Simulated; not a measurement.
Start from `C[SiH2][N](C)[AlH2]` and change one atom or group to get `CC[N](C)[AlH2]`.

PBE0-D4/def2-TZVP geometries, multiplicity 1. Each molecule was computed in one conformer, which needn't be the lowest.

```
                                          property  `C[SiH2][N](C)[AlH2]`
               HOMO energy (B3LYP/def2-TZVPP) / eV                  -6.88
           HOMO–LUMO gap (ωB97M-V/def2-TZVPP) / eV                  10.04
             LUMO energy (ωB97M-V/def2-TZVPP) / eV                   0.67
               HOMO–LUMO gap (PBE/def2-TZVPP) / eV                   4.23
size of the dipole moment (ωB97M-V/def2-TZVPP) / D                   1.17
                HOMO energy (PBE0/def2-TZVPP) / eV                  -7.09
```

(1) What does the change do to each property? (Estimate.)

Answers

(1) The calculation gave: 
```csv
property,`CC[N](C)[AlH2]`,shift
HOMO energy (B3LYP/def2-TZVPP) / eV,-6.27,0.61
HOMO–LUMO gap (ωB97M-V/def2-TZVPP) / eV,9.59,-0.45
LUMO energy (ωB97M-V/def2-TZVPP) / eV,0.84,0.17
HOMO–LUMO gap (PBE/def2-TZVPP) / eV,3.82,-0.41
size of the dipole moment (ωB97M-V/def2-TZVPP) / D,1.19,0.02
HOMO energy (PBE0/def2-TZVPP) / eV,-6.47,0.62
```

With PBE0 the HOMO rises by 0.62 eV and the LUMO rises by 0.16 eV, so the gap narrows by about 0.46 eV. PBE moves the HOMO by 0.58 eV and ωB97M-V by 0.62 eV. Dipoles are sizes alone; their direction can turn.

B3LYP here is the variant with VWN-RPA as its local correlation; programs differ in this.

Positive LUMOs are unbound, so they and the gaps depend on the basis.

Wall-clock times of runs on species here (15 atoms): PBE0-D4/def2-TZVPP single point (2 runs), 2.8 to 4.1 s each; B97M-V/def2-TZVPP single point, 7.5 s; wB97M-V/def2-TZVPP single point (2 runs), 9.5 to 16 s each; PBE0-D4/def2-TZVP relaxation (2 runs), 28 to 36 s each; PBE0-D4/def2-TZVP vibrational analysis, 3 min. They ran on 4 threads of Arm Neoverse V2 (where recorded). Some hosts were shared, and the program was a development build.
